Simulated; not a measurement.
Program: an electronic-structure code. Geometries: PBE0-D4/def2-TZVP. ΔE: electronic, gas phase. CCSD(T)/CBS is the MP2 limit (def2-TZVPP, def2-QZVPP) plus CCSD(T) − MP2 in def2-TZVPP, frozen cores. This one scheme is used for every species. DFT in def2-TZVPP. B3LYP here is the variant with VWN-RPA as its local correlation; programs differ in this. One conformer a species, not always the lowest.

Consider the ligand exchange at the Si–S bond: `CS[SiH](N)[SiH3]` + `C=N` → `C=N[SiH](N)[SiH3]` + CH₃SH.

```tsv
level	ΔE (eV)
PBE0-D4	0.30
B3LYP-D4	0.22
B2PLYP	0.18
r2SCAN	0.25
B3LYP	0.15
CCSD/def2-TZVPP	0.20
CCSD(T)/def2-TZVPP	0.23
MP2/CBS(def2)	0.27
```

**Question.** What does CCSD(T)/CBS give? (An estimate is asked.)

**Answer.** The program gave: +0.26 eV. The listed levels differ from it by 0.04, -0.04, -0.08, -0.01, -0.11, -0.06, -0.03, 0.01 eV.

Largest T1 diagnostic among the species: 0.013.

The D4 term adds +0.08 eV with B3LYP and +0.04 eV with PBE0; it sums over pairs of atoms, weighted by their polarisabilities, and B3LYP, whose exchange is more repulsive, gets the larger term. In def2-TZVPP, CCSD(T) changes the Hartree–Fock value by +0.15 eV (the triples alone add +0.03 eV) and MP2 changes it by +0.16 eV.

CCSD(T)/CBS has its own doubt, a few kJ/mol and more with outer-core shells, so smaller differences from it don't rank the levels.

Wall times of runs on species here: MP2/def2-QZVPP single point (2 runs), 7 to 34 s each. They ran on 2 to 4 threads of AMD EPYC 7R13 or Arm Neoverse V1, plus one NVIDIA H100 GPU for one of the runs. Shared hosts and GPUs; development build.
